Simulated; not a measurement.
Start from `C[S][In]([Cl])[Cl]` and change one atom or group to get `C=[CH][In]([Cl])[Cl]`.

PBE0-D4/def2-TZVP geometries, multiplicity 1. Each molecule was computed in one conformer, which needn't be the lowest.

Elements past krypton have def2 core potentials.

```json
{"property": "HOMO energy (PBE0/def2-TZVPP) / eV", "`C[S][In]([Cl])[Cl]`": "-7.64"}
{"property": "HOMO–LUMO gap (ωB97M-V/def2-TZVPP) / eV", "`C[S][In]([Cl])[Cl]`": "9.44"}
{"property": "size of the dipole moment (PBE/def2-TZVPP) / D", "`C[S][In]([Cl])[Cl]`": "2.74"}
{"property": "HOMO–LUMO gap (B3LYP/def2-TZVPP) / eV", "`C[S][In]([Cl])[Cl]`": "4.84"}
{"property": "HOMO energy (B3LYP/def2-TZVPP) / eV", "`C[S][In]([Cl])[Cl]`": "-7.41"}
{"property": "LUMO energy (ωB97M-V/def2-TZVPP) / eV", "`C[S][In]([Cl])[Cl]`": "-0.37"}
```

Question: What does the change do to each property? (An estimate is asked.)

Answer: Computed: 
| property | `C=[CH][In]([Cl])[Cl]` | shift |
| --- | --- | --- |
| HOMO energy (PBE0/def2-TZVPP) / eV | -8.53 | -0.89 |
| HOMO–LUMO gap (ωB97M-V/def2-TZVPP) / eV | 10.48 | 1.04 |
| size of the dipole moment (PBE/def2-TZVPP) / D | 3.66 | 0.92 |
| HOMO–LUMO gap (B3LYP/def2-TZVPP) / eV | 6.10 | 1.26 |
| HOMO energy (B3LYP/def2-TZVPP) / eV | -8.29 | -0.88 |
| LUMO energy (ωB97M-V/def2-TZVPP) / eV | -0.20 | 0.17 |

With PBE0 the HOMO falls by 0.89 eV and the LUMO rises by 0.34 eV, so the gap widens by about 1.23 eV. PBE moves the HOMO by -0.81 eV and ωB97M-V by -0.87 eV. Dipoles are sizes alone; their direction can turn.

B3LYP here is the variant with VWN-RPA as its local correlation; programs differ in this.

Wall-clock times of runs on species here (8 atoms): PBE0-D4/def2-TZVPP single point (2 runs), 3.6 to 4.4 s each; B97M-V/def2-TZVPP single point (2 runs), 12 s each; wB97M-V/def2-TZVPP single point (2 runs), 13 to 15 s each; PBE0-D4/def2-TZVP relaxation (2 runs), 45 to 99 s each; PBE0-D4/def2-TZVP vibrational analysis, 2.8 min. They ran on 4 threads of Arm Neoverse V2. The hosts were shared, and the program was a development build.
